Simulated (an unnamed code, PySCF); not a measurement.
System: C$_{3}$H$_{6}$O, net charge 0, singlet state. 
Structure (B3LYP-D3(BJ)/def2-TZVP (unnamed code) minimum search):
```
C
H 1 1.0974
H 1 1.0974 2 104.64
C 1 1.5046 2 106.76 3 -112.95
O 4 1.2036 1 124.95 2 -124.25
H 4 1.1116 5 120.34 1 -180.00
C 1 1.5207 2 111.77 3 121.15
H 7 1.0900 1 110.90 2 -178.90
H 7 1.0900 8 107.31 1 121.26
H 7 1.0903 8 108.46 9 116.98
```

Total electronic energies in hartree. Valence correlation only, unless marked. No spin-orbit coupling. No relativistic terms. Basis-set limits of correlation are two-point, X^-3; Hartree-Fock from the larger set. [CCSD(T)-MP2]/basis is that difference in the basis named.

| level | program | energy (Eh) |
|---|---|---|
| HF/STO-3G | unnamed code | -189.52391 |
| HF/6-31G* | unnamed code | -191.95142 |
| HF/cc-pVQZ | unnamed code | -192.03726 |
| SVWN5/def2-TZVPD | unnamed code | [?] |
| BLYP/def2-TZVPD | unnamed code | -193.14838 |
| revPBE/def2-TZVPD | unnamed code | [?] |
| TPSSh/def2-TZVPD | PySCF | -193.23060 |
| r2SCAN0/def2-TZVPD | unnamed code | -193.08369 |
| CAM-B3LYP-D4/def2-TZVPD | unnamed code + dftd4 | [?] |
| wB97X/def2-TZVPD | unnamed code | -193.17016 |
| B2PLYP/def2-TZVPD | unnamed code | -193.05722 |
| RPA@PBE/cc-pVQZ | unnamed code | -193.29131 |
| MP2/aug-cc-pVDZ | unnamed code | -192.60522 |
| MP2/cc-pVDZ | unnamed code | -192.56752 |
| MP2/cc-pwCVTZ | unnamed code | -192.77752 |
| RI-MP2/aug-cc-pVTZ | unnamed code | -192.77928 |
| RI-MP2/cc-pVQZ | unnamed code | -192.82799 |
| SCS-MP2/cc-pVTZ | unnamed code | -192.76293 |
| CCSD/cc-pVTZ | unnamed code | -192.79526 |
| CCSD/cc-pwCVTZ | unnamed code | -192.80592 |
| CCSD(T)/cc-pVDZ | unnamed code | -192.62813 |
| RI-MP2/CBS(aug-cc-pVTZ,aug-cc-pVQZ)+[CCSD(T)-MP2]/aug-cc-pVDZ | unnamed code | -192.9283 |
| RI-MP2/CBS(aug-cc-pVTZ,aug-cc-pVQZ)+[CCSD(T)-MP2]/aug-cc-pVTZ | unnamed code | -192.9278 |

Q: Some entries are withheld; supply them.

A: 
- SVWN5/def2-TZVPD, energy (Eh): -191.57127
- revPBE/def2-TZVPD, energy (Eh): -193.16354
- CAM-B3LYP-D4/def2-TZVPD, energy (Eh): -193.13236
